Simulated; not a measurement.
## Reading a saddle point

A first-order saddle point of C$_{2}$H$_{8}$SSi, closed shell, PBE0-D4/def2-TZVP, with one imaginary mode of 242i cm⁻¹:

```json
{"atom": "Si1", "x (Å)": "-0.3822", "y (Å)": "-0.3414", "z (Å)": "0.7795"}
{"atom": "S2", "x (Å)": "1.3121", "y (Å)": "-1.8323", "z (Å)": "-0.6349"}
{"atom": "H3", "x (Å)": "0.5492", "y (Å)": "-1.9590", "z (Å)": "0.5934"}
{"atom": "C4", "x (Å)": "0.6610", "y (Å)": "1.2402", "z (Å)": "0.6986"}
{"atom": "C5", "x (Å)": "-1.5608", "y (Å)": "-0.1530", "z (Å)": "-0.6940"}
{"atom": "H6", "x (Å)": "2.3688", "y (Å)": "-1.4036", "z (Å)": "0.0743"}
{"atom": "H7", "x (Å)": "0.0351", "y (Å)": "2.0547", "z (Å)": "1.0858"}
{"atom": "H8", "x (Å)": "1.5459", "y (Å)": "1.1906", "z (Å)": "1.3361"}
{"atom": "H9", "x (Å)": "0.9593", "y (Å)": "1.5039", "z (Å)": "-0.3192"}
{"atom": "H10", "x (Å)": "-2.3813", "y (Å)": "0.4976", "z (Å)": "-0.3663"}
{"atom": "H11", "x (Å)": "-1.0954", "y (Å)": "0.3070", "z (Å)": "-1.5689"}
{"atom": "H12", "x (Å)": "-2.0115", "y (Å)": "-1.1045", "z (Å)": "-0.9845"}
```

Computed with an electronic-structure code (basis: def2-TZVPP and def2-QZVPP); correlated methods freeze the cores. Extrapolation: Hartree–Fock as exp(−7.88 √X), correlation as X^−2.97.

Task: Which contacts change along the imaginary mode, and what lies on either side? (Judge from chemistry; the calculation decides.)

Result: The calculation gives: The step is C₂H₈SSi (C[SiH](C)S) → C₂H₆Si (C[Si]C) + H₂S (still joined by a long Si–S bond), with the molecules in contact on both sides. Shortening one way: S2–H3; lengthening the same way: Si1–S2, Si1–H3.
```json
{"pair": "S2–H3", "one side (Å)": "2.99", "saddle (Å)": "1.45", "other side (Å)": "1.34"}
{"pair": "Si1–S2", "one side (Å)": "2.15", "saddle (Å)": "2.66", "other side (Å)": "2.51"}
{"pair": "Si1–H3", "one side (Å)": "1.49", "saddle (Å)": "1.88", "other side (Å)": "3.01"}
```

Task: Which side is lower, and how far does the saddle lie above each? (An estimate is asked for; the value comes from the calculation.)

Result: Computed: The side with Si1–S2, Si1–H3 short is lower by 2.697 eV; the saddle lies 3.024 eV above it and 0.328 eV above the other (CCSD(T) at an estimated basis limit (MP2 extrapolated from triple and quadruple zeta, plus CCSD(T) − MP2 in triple zeta); electronic energies).

T1 diagnostic: at most 0.014. The restricted Hartree–Fock reference is unstable towards an unrestricted one at one or more of these structures.

Losses and insertions of silylenes and their heavier kin drive the gas-phase chemistry of silicon and germanium vapour deposition.

For scale, one of the runs: CCSD(T)/def2-TZVPP, 258 basis functions, launched by `dft run in.yaml --threads 4 --pin off --events-out ev --progress --plain --max-ram 9574MiB`. The run took 38 s on 4 CPU threads of an AMD EPYC 9R45 (shared host), with 5.6 GiB of host memory at its peak.
